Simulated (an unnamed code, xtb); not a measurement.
PBE against PBE0 for Si(Me)3(NMe2), multiplicity 1. Each level is taken at its own relaxed geometries (xtb for GFN2-xTB; the unnamed code for the rest; where no basis is named, def2-SVP; DFT functionals carry a dispersion term only where D3 is named).

The structure compared is the lowest at PBE0 among those that both levels reach and that pass the checks made (modes over 15 cm⁻¹, clear bonding, no singlet with degenerate open orbitals and, where defined, T1 under 0.022 for singlets or 0.03 for open shells and <S²> within 0.1 of the pure value). Its geometry at PBE:

```xyz
22

C      1.2103     1.7464    -0.7059
N      0.0347     0.8994    -0.6795
C     -0.6739     0.8833    -1.9436
Si    -0.1190    -0.4292     0.4804
C      0.9002    -1.9585    -0.0091
C      0.4725     0.1806     2.1730
C     -1.9442    -0.9231     0.5886
H      1.7009     1.7794     0.2872
H      1.9812     1.4166    -1.4501
H      0.9408     2.7963    -0.9734
H     -0.0624     0.4804    -2.7926
H     -1.5943     0.2698    -1.8775
H     -0.9869     1.9132    -2.2397
H      1.9808    -1.7147    -0.0790
H      0.7884    -2.7780     0.7320
H      0.5819    -2.3534    -0.9964
H     -0.0526     1.1107     2.4720
H      1.5639     0.3770     2.2005
H      0.2621    -0.5922     2.9415
H     -2.0819    -1.6630     1.4044
H     -2.3166    -1.3947    -0.3437
H     -2.5859    -0.0464     0.8114
```
Charge 0, spin multiplicity 1.

```csv
quantity,GFN2-xTB,PBE,PBE0
mean C–H bond (Å),1.088,1.112,…
mean C–Si bond (Å),1.909,1.897,…
mean N–C bond (Å),1.443,1.449,…
mean N–Si bond (Å),1.734,1.770,…
highest mode (cm⁻¹),3057,3075,…
harmonic zero-point energy (kcal/mol),120.39,117.36,…
```

Task: Estimate the withheld PBE0 values from the levels shown.

Result: 
- mean C–H bond (Å), PBE0: 1.104
- mean C–Si bond (Å), PBE0: 1.885
- mean N–C bond (Å), PBE0: 1.440
- mean N–Si bond (Å), PBE0: 1.754
- highest mode (cm⁻¹), PBE0: 3162
- harmonic zero-point energy (kcal/mol), PBE0: 121.20

PBE − PBE0: mean C–H bond (Å) +0.008; mean C–Si bond (Å) +0.012; mean N–C bond (Å) +0.010; mean N–Si bond (Å) +0.016; highest mode (cm⁻¹) -87; harmonic zero-point energy (kcal/mol) -3.83.

The ab initio and DFT runs are restricted. PBE started from a stationary point reached with GFN2-xTB; PBE0 started from a stationary point reached with GFN2-xTB. Only some starts were tried; other isomers or loose complexes may lie lower. Modes are matched by rank, not by symmetry. 

PBE0 is itself an approximate functional, so these are differences between two approximations. Differences are taken before rounding.
Bonds are judged by distance (1.2 times the sum of covalent radii, 1.32 for bridging hydrogen, 1.5 where pieces are held stiffly; atoms across a flat four-ring of two O, N, S or halogen bridges, and doubly bridged s-block atoms, are not joined).
